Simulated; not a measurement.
Reactions of `B[SiH](F)[SiH2]N`.

Calculated with an electronic-structure code (gas phase, PBE0-D4/def2-TZVP geometries, no zero-point term in ΔE). CCSD(T)/CBS adds triple-zeta CCSD(T) − MP2 to the extrapolated MP2 energy (def2 sets, frozen cores). This one scheme is used for every species. DFT in def2-TZVPP. For Ga, Ge, Se outer-core shells are correlated without core-valence functions, which leaves a few kJ/mol of doubt a bond. Scalar relativity is left out up to krypton. One conformer a species, not always the lowest. Close contacts that the SMILES don't draw, and that count in the energies: Se···B 2.25 Å in `B[SiH](F)[SeH]`.

```json
{"reaction": "`B[SiH](F)[SiH2]N` + H₂Se → `B[SiH](F)[SeH]` + `N[SiH3]`", "B2PLYP (kcal/mol)": "-21.9", "ωB97M-V (kcal/mol)": "-23.3"}
{"reaction": "`B[SiH](F)[SiH2]N` + CH₄ → `C[SiH](F)[SiH2]N` + BH₃", "B2PLYP (kcal/mol)": "-3.0", "ωB97M-V (kcal/mol)": "-3.7"}
{"reaction": "`B[SiH](F)[SiH2]N` + `CBCl` → `N[SiH2][SiH2]F` + `BB(C)Cl`", "B2PLYP (kcal/mol)": "-1.6", "ωB97M-V (kcal/mol)": "-1.5"}
{"reaction": "`B[SiH](F)[SiH2]N` + `B1N[SiH2]1` → `BN1B[SiH2]1` + `N[SiH2][SiH2]F`", "B2PLYP (kcal/mol)": "-27.2", "ωB97M-V (kcal/mol)": "-26.3"}
{"reaction": "`B[SiH](F)[SiH2]N` + CH₃OH → `B[SiH](F)OC` + `N[SiH3]`", "B2PLYP (kcal/mol)": "-29.3", "ωB97M-V (kcal/mol)": "-28.6"}
{"reaction": "`B[SiH](F)[SiH2]N` + `N[SiH](Cl)Cl` → `N[SiH2][Si](N)(Cl)Cl` + `B[SiH2]F`", "B2PLYP (kcal/mol)": "-0.7", "ωB97M-V (kcal/mol)": "-1.2"}
{"reaction": "`B[SiH](F)[SiH2]N` + `[NH2][GeH3]` → `B[NH][GeH3]` + `N[SiH2][SiH2]F`", "B2PLYP (kcal/mol)": "-41.4", "ωB97M-V (kcal/mol)": "-41.0"}
{"reaction": "`B[SiH](F)[SiH2]N` + `[CH3][GaH][SH]` → `[BH2][GaH][CH3]` + `N[SiH2][SiH](F)S`", "B2PLYP (kcal/mol)": "8.0", "ωB97M-V (kcal/mol)": "6.5"}
{"reaction": "`B[SiH](F)[SiH2]N` + `C[SiH](F)CS` → `N[SiH2][SiH](F)S` + `BC[SiH](C)F`", "B2PLYP (kcal/mol)": "-40.8", "ωB97M-V (kcal/mol)": "-41.8"}
{"reaction": "`B[SiH](F)[SiH2]N` + `N[Si](O)(F)F` → `N[SiH2]O[Si](N)(F)F` + `B[SiH2]F`", "B2PLYP (kcal/mol)": "-33.5", "ωB97M-V (kcal/mol)": "-33.6"}
```

Task: Give the CCSD(T)/CBS values in the same order. (Best estimate.)

Result: Computed: -22.1, -3.3, -1.4, -25.9, -28.0, -1.3, -40.2, 7.0, -40.8, -33.1 kcal/mol.

Largest T1 diagnostic: 0.014, for `B1N[SiH2]1`.

Wall-clock times of runs on species here (3 to 13 atoms): PBE0-D4/def2-TZVPP single point (26 runs), 0.25 to 6.5 s each on 2 to 4 threads, plus one NVIDIA H100 GPU for 2 of the runs; wB97M-V/def2-TZVPP single point (26 runs), 0.9 to 16 s each on 2 to 4 threads, plus one NVIDIA H100 GPU for 2 of the runs; PBE0-D4/def2-TZVP relaxation (26 runs), 0.85 s to 2.1 min each on 2 to 4 threads, plus one NVIDIA H100 GPU for 2 of the runs; PBE0-D4/def2-TZVP vibrational analysis (19 runs), 1.7 s to 3.1 min each on 2 to 4 threads. They ran on various AMD EPYC, Arm Neoverse and Intel Xeon processors (where recorded). Some hosts and some GPUs were shared, so the times are rough. The program was a development build.
